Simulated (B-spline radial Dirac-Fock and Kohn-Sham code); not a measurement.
Calculated with an atomic code on a B-spline grid, using relativistic Hartree-Fock (Dirac-Fock) wave functions, averaged over the configuration.

Question: This computed X-ray form factor belongs to an atom or ion in its tabulated ground configuration. Which?

| sin θ/λ (Å⁻¹) | f₀ |
| --- | --- |
| 0.35 | 60.664 |
| 0.42 | 56.908 |
| 0.6 | 47.635 |
| 0.72 | 42.350 |
| 0.86 | 37.188 |
| 1.03 | 32.064 |
| 1.47 | 22.542 |
| 2.11 | 15.603 |
| 3.02 | 11.361 |

Answer: Fr¹⁵⁺, with 72 electrons in [Xe] 4f14 5d4. f₀ tends to the number of electrons as s goes to zero, which the first rows give only roughly, and the rate of fall reflects the nuclear charge, 87.
